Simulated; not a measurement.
Start from `C[SiH2][NH][AlH2]` and change one atom or group to get `BCN[SiH2]C`.

PBE0-D4/def2-TZVP geometries, multiplicity 1. Each molecule was computed in one conformer, which needn't be the lowest.

| property | `C[SiH2][NH][AlH2]` |
| --- | --- |
| HOMO–LUMO gap (PBE/def2-TZVPP) / eV | 4.70 |
| HOMO–LUMO gap (B3LYP/def2-TZVPP) / eV | 6.29 |
| HOMO energy (ωB97M-V/def2-TZVPP) / eV | -9.89 |
| size of the dipole moment (B3LYP/def2-TZVPP) / D | 1.21 |
| HOMO–LUMO gap (PBE0/def2-TZVPP) / eV | 6.72 |
| size of the dipole moment (PBE/def2-TZVPP) / D | 1.29 |

Q: Give the same properties after the change, and the shifts. (Best estimate.)

A: the program gave:
```
                                        property  `BCN[SiH2]C`  shift
             HOMO–LUMO gap (PBE/def2-TZVPP) / eV          2.96  -1.74
           HOMO–LUMO gap (B3LYP/def2-TZVPP) / eV          4.84  -1.45
           HOMO energy (ωB97M-V/def2-TZVPP) / eV         -9.04   0.85
size of the dipole moment (B3LYP/def2-TZVPP) / D          0.53  -0.68
            HOMO–LUMO gap (PBE0/def2-TZVPP) / eV          5.30  -1.42
  size of the dipole moment (PBE/def2-TZVPP) / D          0.53  -0.76
```

With PBE0 the HOMO rises by 0.89 eV and the LUMO falls by 0.53 eV, so the gap narrows by about 1.42 eV. PBE moves the HOMO by 0.94 eV and ωB97M-V by 0.85 eV. Dipoles are sizes alone; their direction can turn.

B3LYP here is the variant with VWN-RPA as its local correlation; programs differ in this.

Positive LUMOs are unbound, so they and the gaps depend on the basis.

Wall-clock times of runs on species here (12 to 15 atoms): PBE0-D4/def2-TZVPP single point (2 runs), 2.8 to 3.9 s each; wB97M-V/def2-TZVPP single point (2 runs), 11 to 16 s each; PBE0-D4/def2-TZVP relaxation (2 runs), 21 s to 2.6 min each. They ran on 4 threads of Arm Neoverse V1. The hosts were shared, so the times are rough. The program was a development build.
